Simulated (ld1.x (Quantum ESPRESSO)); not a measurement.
**berkelium: excitation energies, all-electron against PAW**

ld1.x (Quantum ESPRESSO) 7.5 input, shortened:

```
&input
   title='Bk', zed=97., rel=2, dft='PBE', iswitch=3,
   config='[Rn] 5f8.5 6d0.5 7s2 7p0', rel_dist='average'
 /
 &inputp
   pseudotype=3, lpaw=.true., tm=.true., lloc=-1, rcloc=2.85,
   nlcc=.true.,
   which_augfun='PSQ', rmatch_augfun_nc=.true.
 /
8
6S  1  0   2.00   0.00  1.70  1.85  0.0
7S  2  0   2.00   0.00  1.70  1.85  0.0
6P  2  1   6.00   0.00  2.20  2.80  0.0
7P  3  1   0.00   0.00  2.20  2.80  0.0
6D  3  2   0.50   0.00  2.70  3.25  0.0
6D  3  2   0.00   0.75  2.70  3.25  0.0
5F  4  3   8.50   0.00  0.75  0.90  0.0
5F  4  3   0.00   0.05  0.75  0.90  0.0
 &test
   configts(1)='5f8.5 6s2 6p6 6d0.5 7s2 7p0'
 /
```

Open shells are filled in proportion to 2j + 1 (rel_dist='average').

Energies are relative to the spin-unpolarised reference configuration 5f8.5 6s2 6p6 6d0.5 7s2 7p0; without spin polarisation the order of configurations can differ from experiment. Not all tests gave a result: test run stopped at test 6 of 7 (negative rho).

(1) Give the all-electron excitation energy and the error of the potential for: 5f9 6s2 6p6 6d0 7s2 7p0; 5f9 6s2 6p6 6d0 7s1 7p0; 5f9 6s2 6p6 6d0 7s0 7p0; 5f9 6s2 6p5 6d0 7s2 7p0; 5f9 6s2 6p6 6d1 7s0 7p0.

Levels in the configuration 5f9 6s2 6p6 6d0 7s2 7p0:

```json
{"level": "5f j=5/2", "all-electron (eV)": "-4.285", "pseudo (eV)": "-4.258"}
{"level": "5f j=7/2", "all-electron (eV)": "-2.833", "pseudo (eV)": "-2.808"}
{"level": "6s j=1/2", "all-electron (eV)": "-54.159", "pseudo (eV)": "-54.142"}
{"level": "6p j=1/2", "all-electron (eV)": "-33.076", "pseudo (eV)": "-33.073"}
{"level": "6p j=3/2", "all-electron (eV)": "-20.972", "pseudo (eV)": "-20.965"}
{"level": "7s j=1/2", "all-electron (eV)": "-3.955", "pseudo (eV)": "-3.959"}
```

The ghost test of this file was not conclusive.

## Answers

(1)

```tsv
valence configuration	charge	ΔE all-electron (eV)	error AE − PS (meV)
5f9 6s2 6p6 6d0 7s2 7p0	0	-1.619	-6.4
5f9 6s2 6p6 6d0 7s1 7p0	+1	4.928	-9.9
5f9 6s2 6p6 6d0 7s0 7p0	+2	17.119	-12
5f9 6s2 6p5 6d0 7s2 7p0	+1	28.250	+6.5
5f9 6s2 6p6 6d1 7s0 7p0	+1	7.677	-9.8
```

Cost: the run behind this took 8.9 s on one thread (processor not recorded).
